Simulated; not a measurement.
Reactions of `OB(F)[NH][AlH2]`.

Computed with an electronic-structure code on PBE0-D4/def2-TZVP structures; ΔE is electronic, products minus reactants. CCSD(T)/CBS is the MP2 limit (def2-TZVPP, def2-QZVPP) plus CCSD(T) − MP2 in def2-TZVPP, frozen cores. Double bonds are as drawn, so ΔE can hold a change between cis and trans. Functionals use def2-TZVPP. B3LYP here is the variant with VWN-RPA as its local correlation; programs differ in this. For Se outer-core shells are correlated without core-valence functions, which leaves a few kJ/mol of doubt a bond. Scalar relativity is left out up to krypton. Each species was taken in one conformer, which may not be the lowest. Close contacts that the SMILES don't draw, and that count in the energies: Al···F 2.01 Å in `CB(F)[NH][AlH2]`.

```csv
reaction,CCSD(T)/CBS(def2) (kcal/mol)
`OB(F)[NH][AlH2]` + `C/C=C\F` → `C/[C]([AlH2])=C\F` + `NB(O)F`,21.2
`OB(F)[NH][AlH2]` + `C=C([SiH3])[SiH2][SiH3]` → `OB(F)[SiH2][SiH3]` + `C=C([SiH3])[NH][AlH2]`,40.1
`OB(F)[NH][AlH2]` + H₂Se → `[AlH2][SeH]` + `NB(O)F`,?
`OB(F)[NH][AlH2]` + `NCS` → `[AlH2][NH]CS` + `NB(O)F`,-0.8
`OB(F)[NH][AlH2]` + `C[B-]1(F)OC(C(F)(F)F)=CC(C(F)(F)F)=[O+]1` → `O[B-]1(F)OC(C(F)(F)F)=CC(C(F)(F)F)=[O+]1` + `CB(F)[NH][AlH2]`,3.0
```

(1) Fill in the missing values. (Estimate.)

Largest T1 diagnostic: 0.015, for `O[B-]1(F)OC(C(F)(F)F)=CC(C(F)(F)F)=[O+]1`.

## Answers

(1) The program gave: `OB(F)[NH][AlH2]` + H₂Se → `[AlH2][SeH]` + `NB(O)F`: -6.2 kcal/mol.

Wall-clock times of runs on species here (3 to 20 atoms): PBE0-D4/def2-TZVPP single point (14 runs), 0.56 to 7 s each on 2 to 11 threads, plus one NVIDIA H100 GPU for 3 of the runs; CCSD(T)/def2-TZVPP single point (14 runs), 1.4 s to 2.5 min each on 2 to 11 threads, plus one NVIDIA H100 GPU for 3 of the runs. They ran on various AMD EPYC, Arm Neoverse and Intel Xeon processors (where recorded). Some hosts and some GPUs were shared with other jobs. The program was a development build.
